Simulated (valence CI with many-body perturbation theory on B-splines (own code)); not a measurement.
Which ion has this spectrum?

A relativistic CI+MBPT calculation for an atom or ion with 15 electrons gives these levels (eV):

```csv
J,Parity,E,g
3/2,odd,0.0,1.30
3/2,even,410.5,0.76
5/2,even,1048.3,1.17
3/2,odd,3458.8,1.44
5/2,odd,3474.7,1.16
1/2,odd,3504.1,0.61
5/2,even,3802.0,1.41
3/2,even,3841.4,1.10
1/2,even,3853.9,1.63
5/2,even,3857.6,0.95
1/2,even,3867.7,0.47
3/2,even,3868.8,0.90
7/2,even,3875.7,0.98
5/2,even,3940.6,1.11
```

The energies are calculated, and their last digits are not significant.

Problem. Which is it?
A. Mc100+
B. Lv101+
C. Fl99+
D. Ts102+

Solution. A. Mc100+, ground level (3s^2 3p1/2^2 3p3/2) J=3/2.

The calculation behind this took 2.7 min (wall time) on one thread of Arm Neoverse V1. The host was shared, so the time is rough.
